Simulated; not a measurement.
Species: Ra III. Configuration: [Rn] (the NIST ground configuration). All-electron calculation, scalar-relativistic Kohn-Sham, PBEsol, spin-unpolarised, spherical densities, finite nucleus; Fermi nuclear charge, rms radius 5.7211 fm. Program: a radial shooting solver on a logarithmic mesh with Libxc functionals.

Local quantities along the radius. ELF = 1/(1 + alpha^2) is the electron localisation function; alpha = (tau - tau_W)/tau_unif compares the Pauli kinetic energy density with that of the uniform gas; 4 pi r^2 rho is in e/bohr; s = |grad rho|/(2 (3 pi^2)^(1/3) rho^(4/3)) is the reduced gradient; r v_xc is r times the local exchange-correlation potential (hartree bohr). tau is taken from the large components.

r (bohr)     ELF    alpha  4 pi r^2 rho       s   r v_xc
0.000669   1.000  0.01919         9.991   1.144  -0.1149
0.0009139  1.000  0.02099         15.48  0.9667  -0.1326
0.001259   0.999  0.02382         23.82  0.8314  -0.1580
0.001733   0.999  0.02826         35.77  0.7354  -0.1914
0.002368   0.999  0.03529         51.55  0.6739  -0.2323
0.003261   0.998  0.04772         71.77  0.6399  -0.2822
0.004455   0.995  0.07031         93.59  0.6332  -0.3370
0.006135   0.986   0.1181         113.6  0.6530  -0.3955
0.008381   0.952   0.2251         124.6  0.6952  -0.4480
0.01154    0.802   0.4966         122.6  0.7383  -0.4893
0.01589    0.471    1.061         112.8  0.6883  -0.5174
0.02171    0.337    1.401         113.7  0.4566  -0.5634
0.0299     0.539   0.9241         139.6  0.2837  -0.6899
0.04085    0.736   0.5985         168.2  0.3401  -0.8285
0.05626    0.629   0.7685         159.4  0.4649  -0.8954
0.07748    0.353    1.353         134.6  0.3665  -0.9131
0.1058     0.557   0.8917         153.0  0.2064   -1.093
0.1458     0.693   0.6658         152.8  0.3787   -1.229
0.1991     0.331    1.421         102.4  0.4173   -1.147
0.2742     0.546   0.9125         107.9  0.1557   -1.348
0.3777     0.699   0.6569         99.74  0.3895   -1.482
0.5159     0.356    1.345         49.56  0.5461   -1.267
0.7105     0.539   0.9257         33.90  0.3367   -1.290
0.9707     0.602   0.8126         22.66  0.5542   -1.272
1.337      0.356    1.345         10.76  0.6156   -1.098
1.826      0.651   0.7321         6.524  0.6106   -1.087
2.515      0.743   0.5884         2.763   1.162  -0.9371
3.463      0.346    1.376        0.4886   2.843  -0.5541
4.731      0.020    6.921       0.03116   9.135  -0.3537
6.516      0.000    96.43     0.0004262   48.74  -0.1068

On this mesh the ELF has minima near r = 0.022, 0.077, 0.20, 0.61, 1.3 bohr, which separate the shells, and maxima near 0.041 (0.74), 0.15 (0.69), 0.32 (0.70), 0.83 (0.66), 2.1 (0.76).

Run time: the run behind this took 0.24 s of wall time on one thread (processor not recorded).
